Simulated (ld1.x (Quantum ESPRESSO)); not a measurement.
# A failed generation for plutonium

Input:

```
&input
   title='Pu', zed=94., rel=1, dft='PBE', iswitch=3,
   config='[Rn] 5f6 6d1 7s1 7p0',
   nld=4, rlderiv=3.30, eminld=-6.0, emaxld=5.0, deld=0.02
 /
 &inputp
   pseudotype=2, tm=.true., lloc=1,
   nlcc=.false.,
   file_pseudopw='Pu.UPF', file_wfcaegen='ae.wfc', file_wfcncgen='nc.wfc', file_beta='beta', file_chi='chi'
 /
4
6S  1  0   2.00   0.00  1.82  1.82  0.0
6D  3  2   1.00   0.00  3.02  3.02  0.0
5F  4  3   6.00   0.00  0.96  0.96  0.0
6P  2  1   6.00   0.00  1.60  1.60  0.0
 &test
   configts(1)='5f6 6s2 6p6 6d1 7s1 7p0'
 /
```

```bash
ld1.x < Pu.in > Pu.out
```

End of the output:

```
     ------------------------ End of All-electron run ------------------------

     Computing logarithmic derivative in   3.28043

 %%%%%%%%%%%%%%%%%%%%%%%%%%%%%%%%%%%%%%%%%%%%%%%%%%%%%%%%%%%%%%%%%%%%%%%%%%%%%%
     Error in routine run_pseudo (1):
     Errors in PS-KS equation
 %%%%%%%%%%%%%%%%%%%%%%%%%%%%%%%%%%%%%%%%%%%%%%%%%%%%%%%%%%%%%%%%%%%%%%%%%%%%%%

     stopping ...
```

Task: Why did it fail, and what change makes it run?

Result: The run stopped because the pseudo-atom solver did not find the valence states with the expected number of nodes, which is the usual sign of a ghost state. A run that differs only in the following succeeds: all radii scaled by about 1.16 (s 2.10, p 1.85, d 3.50, f 1.10 bohr). The answer isn't unique; the calculation gave this one.

Timing: of two timed runs behind this (1 unconverged or failed), the shorter lasted 0.62 s of wall time and the longer 2.5 s, on one thread (processor not recorded). The version of Quantum ESPRESSO was 7.5.
